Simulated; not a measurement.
Values are calculated unless marked as measured or tabulated.
Yb+, configuration [Xe] 4f14 6s1 (the NIST ground configuration).

Level of theory: scalar-relativistic Kohn-Sham, LDA (Slater exchange, Perdew-Wang correlation), spin-unpolarised, spherical densities, point nucleus (a radial shooting solver on a logarithmic mesh with Libxc functionals).

Energy parts (hartree):
total: -14050.9266
kinetic: 15310.5761
electron-nucleus: -34581.0219
Hartree: 5503.5084
exchange-correlation: -283.9892

Orbitals (lengths in bohr, moments of r in powers of bohr; r(90%) holds 90 % of the orbital's charge):
orbital,occ.,eigenvalue (hartree),<1/r>,<r^4>,r(90%)
1s,2,-2249.014,80.60,7.568e-07,0.0357
2s,2,-381.2878,18.79,0.0001163,0.129
2p,6,-336.1963,17.26,0.00008927,0.121
3s,2,-86.11370,6.939,0.004357,0.318
3p,6,-72.52341,6.461,0.004623,0.324
3d,10,-55.94989,6.122,0.003601,0.305
4s,2,-17.11919,2.937,0.1056,0.702
4p,6,-12.65639,2.679,0.1407,0.755
4d,10,-6.78324,2.367,0.2184,0.843
4f,14,-0.36966,1.732,2.828,1.38
5s,2,-2.27840,1.099,4.082,1.75
5p,6,-1.26644,0.9019,9.218,2.15
6s,1,-0.35109,0.3585,288.6,5.11

The highest occupied level is 6s at -9.554 eV. Summed over all electrons, <r^2> = 50.48 bohr^2, which gives a Langevin (diamagnetic) susceptibility term of -40 x 10^-6 cm^3/mol. For comparison, the ionisation energy in NIST's Atomic Spectra Database is 12.179 eV (measured). In exact Kohn-Sham theory the highest level is minus the ionisation energy, but local and semilocal functionals leave it too shallow, through self-interaction and a potential that decays too fast; potentials with the right tail come closer.

Beside tabulated values, note that spin-unpolarised runs miss the spin-polarisation part of the exchange energy of open shells.

Time and hardware: the run behind this needed 0.18 s of wall time on one thread of Arm Neoverse V2. The host was shared, so the time is rough.
